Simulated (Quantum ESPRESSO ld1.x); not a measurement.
Task: Species: the californium ion Cf4+. Configuration: [Rn] 5f7.75 7p0.25 (fractional occupations, a model configuration). All-electron calculation, Dirac Kohn-Sham, relativistic LDA (MacDonald-Vosko exchange, VWN5 correlation), spin-unpolarised, spherical densities, point nucleus; open shells fill j = l - 1/2 first. Program: ld1.x of Quantum ESPRESSO 7.5. Some entries of the table are withheld. Estimate them.

orbital,occ.,eigenvalue (Ry),r(max) (bohr),<r^2> (bohr^2)
1s1/2,2,-9877.43,0.007231,0.0002194
2s1/2,2,-1894.66,0.04413,0.003197
2p1/2,2,-1830.07,0.03093,0.002174
2p3/2,4,-1449.05,0.04064,0.003330
3s1/2,2,-490.793,0.1250,0.02073
3p1/2,2,-461.631,0.1153,(1)
3p3/2,4,-372.238,0.1344,(2)
3d3/2,4,-327.673,0.1027,0.01823
3d5/2,6,-310.138,0.1077,0.01981
4s1/2,2,-132.138,0.2771,0.09478
4p1/2,2,-118.786,0.2725,0.09380
4p3/2,4,-94.6999,0.3089,0.1199
4d3/2,4,-73.9162,0.2954,0.1171
4d5/2,6,-69.5725,0.3056,0.1251
4f5/2,6,-42.0486,0.2555,0.1143
4f7/2,8,-40.8523,0.2599,0.1180
5s1/2,2,-32.9044,0.5654,0.3899
5p1/2,2,-27.4662,0.5780,0.4173
5p3/2,4,-21.2837,0.6512,0.5336
5d3/2,4,-13.3858,0.6911,0.6470
5d5/2,6,-12.4563,0.7142,0.6943
6s1/2,2,-7.43026,1.177,1.804
6p1/2,2,-5.75131,(3),2.179
6p3/2,4,-4.65322,(4),2.892
5f5/2,6,-3.80127,0.8497,1.344
5f7/2,1.75,-3.66351,0.8659,1.410
6d3/2,0,-2.70920,1.826,4.906
6d5/2,0,-2.60525,1.897,5.267
7s1/2,0,-2.51281,2.598,8.488
7p1/2,0.25,-2.05571,2.924,10.78
7p3/2,0,-1.82322,3.301,13.38

Result: 
(1) 3p1/2 <r^2> (bohr^2): 0.01850
(2) 3p3/2 <r^2> (bohr^2): 0.02453
(3) 6p1/2 r(max) (bohr): 1.268
(4) 6p3/2 r(max) (bohr): 1.457

Timing: the calculation behind this took 1 s on one thread of Intel Xeon at 2.6 GHz. The host was shared with other jobs.
